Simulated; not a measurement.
Results of a calculation; reference values are marked as such.
Species: Bk XXXIII. Configuration: [Kr] 4d10 4f14 5s2 5p3 (the NIST ground configuration). Code: a radial shooting solver on a logarithmic mesh with Libxc functionals. Model: scalar-relativistic Kohn-Sham, SCAN, spin-polarised, spherical densities, finite nucleus; open shells are filled with parallel spins first (spin-orbit coupling, left out, can overturn this in heavy ions); meta-GGA in the generalised Kohn-Sham scheme; Fermi nuclear charge, rms radius 5.82 fm (estimated from 0.836 A^(1/3) + 0.57 fm).

Radial electron density D(r) = 4 pi r^2 rho(r):

r (bohr)   D(r) (e/bohr)   spin D(r)
0.0005878          14.86  -0.0000914
0.0007654          20.95  -0.0000961
0.0009887          28.88  -0.0000602
0.001287           39.63   0.0000898
0.001663           52.90    0.000502
0.002165           69.58     0.00157
0.00282            88.77     0.00411
0.003642           108.3     0.00962
0.004743           126.6      0.0219
0.006127           139.0      0.0465
0.007978           142.6      0.0962
0.01031            136.9       0.184
0.01342            127.0       0.331
0.01733            125.1       0.524
0.02257            142.1       0.713
0.02916            172.8       0.747
0.03796            193.0       0.482
0.04904            179.9      0.0755
0.06386            153.7       0.130
0.08315            161.8       0.990
0.1074             186.5        1.37
0.1399             162.2       0.253
0.1807             119.4       0.410
0.2352             126.5        2.65
0.3039             127.1        1.39
0.3957             76.14       0.284
0.5111             34.28        5.68
0.6656             14.35        7.01
0.8597             3.613        2.46
1.119             0.2910       0.230
1.446           0.006238     0.00540

D(r) has 4 maxima, at r = 0.00766, 0.0392, 0.111, 0.272 bohr, and minima at 0.0159, 0.0692, 0.196 bohr, inside which lie 1.83, 10.72, 30.34 electrons.

The run behind this took 0.26 s (wall time) on one thread (processor not recorded).
